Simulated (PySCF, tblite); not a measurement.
Isomers of C3H7ClO3Si, one GFN2-xTB conformer each. Single-point energies are computed at PBE0/pcSseg-1 (PySCF, gas phase, no added dispersion term), electronic only.

| SMILES | GFN2-xTB relative energy (kJ/mol) |
| --- | --- |
| O=C(O)[SiH2]OCCCl | 288.4 |
| CO[Si](Cl)(C=O)OC | 204.6 |
| CO[Si@H](Cl)OC(C)=O | 2.9 |
| O[Si@H]1OC[C@H](Cl)CO1 | 0.0 |

Conformers: `[O:1]=[C:2]([OH:3])[SiH2:4][O:5][CH2:6][CH2:7][Cl:8]` with O1–C2–O3–H -1°, O1–C2–Si4–O5 10°, C2–Si4–O5–C6 36°, Si4–O5–C6–C7 71°, O5–C6–C7–Cl8 -69°; `[CH3:1][O:2][Si:3]([Cl:4])([CH:5]=[O:6])[O:7][CH3:8]` with C1–O2–Si3–Cl4 -62°, O2–Si3–C5–O6 -41°, O2–Si3–O7–C8 64°; `[CH3:1][O:2][Si@H:3]([Cl:4])[O:5][C:6]([CH3:7])=[O:8]` with C1–O2–Si3–Cl4 -55°, O2–Si3–O5–C6 -162°, Si3–O5–C6–C7 -177°; `[OH:1][Si@H:2]1[O:3][CH2:4][C@H:5]([Cl:6])[CH2:7][O:8]1` with H–O1–Si2–O3 -58°, O1–Si2–O3–C4 154°, Si2–O3–C4–C5 -49°, O3–C4–C5–Cl6 -178°, C4–C5–C7–O8 -61°.

Problem. What does PBE0/pcSseg-1 give for the same structures?

Solution. 
```tsv
SMILES	PBE0/pcSseg-1 E (Eh)	PBE0/pcSseg-1 (kJ/mol)	GFN2-xTB (kJ/mol)	point group
CO[Si@H](Cl)OC(C)=O	-1093.32116	0.0	2.9	C1
O[Si@H]1OC[C@H](Cl)CO1	-1093.30178	50.9	0.0	Cs
CO[Si](Cl)(C=O)OC	-1093.27582	119.0	204.6	C1
O=C(O)[SiH2]OCCCl	-1093.21958	266.7	288.4	C1
```

GFN2-xTB puts O[Si@H]1OC[C@H](Cl)CO1 lowest instead; measured from each level's own lowest isomer, the values differ by up to 85.6 kJ/mol (CO[Si](Cl)(C=O)OC: 204.6 against 119.0). As drawn, the highest has an O–H bond and an Si–C bond, which the lowest lacks.

Problem. Which frontier levels, dipoles and rotational constants go with these structures?

Solution. 
```json
{"SMILES": "CO[Si@H](Cl)OC(C)=O", "HOMO (eV, PBE0/pcSseg-1)": "-8.17", "LUMO (eV)": "-0.03", "dipole (D)": "2.42", "A, B, C (MHz)": "2283, 897.9, 726.1"}
{"SMILES": "O[Si@H]1OC[C@H](Cl)CO1", "HOMO (eV, PBE0/pcSseg-1)": "-8.31", "LUMO (eV)": "0.51", "dipole (D)": "1.04", "A, B, C (MHz)": "3931, 815.4, 719.5"}
{"SMILES": "CO[Si](Cl)(C=O)OC", "HOMO (eV, PBE0/pcSseg-1)": "-7.04", "LUMO (eV)": "-1.58", "dipole (D)": "2.40", "A, B, C (MHz)": "1509, 1089, 1069"}
{"SMILES": "O=C(O)[SiH2]OCCCl", "HOMO (eV, PBE0/pcSseg-1)": "-7.65", "LUMO (eV)": "-0.46", "dipole (D)": "1.02", "A, B, C (MHz)": "1920, 1081, 890.9"}
```

Problem. What happens when harmonic zero-point energies from GFN2-xTB frequencies are added?

Solution. 
| SMILES | ZPE (kJ/mol) | electronic (kJ/mol) | with ZPE (kJ/mol) |
| --- | --- | --- | --- |
| CO[Si@H](Cl)OC(C)=O | 268.0 | 0.0 | 0.0 |
| O[Si@H]1OC[C@H](Cl)CO1 | 275.4 | 50.9 | 58.3 |
| CO[Si](Cl)(C=O)OC | 269.0 | 119.0 | 120.0 |
| O=C(O)[SiH2]OCCCl | 261.9 | 266.7 | 260.6 |

The zero-point energies span 13.5 kJ/mol. The order is unchanged.

Wall-clock times with 15 atoms in the input: PBE0/pcSseg-1 NMR shielding in PySCF (4 runs), 52 to 67 s each. They ran on one thread of Arm Neoverse N1. The hosts were shared with other jobs.
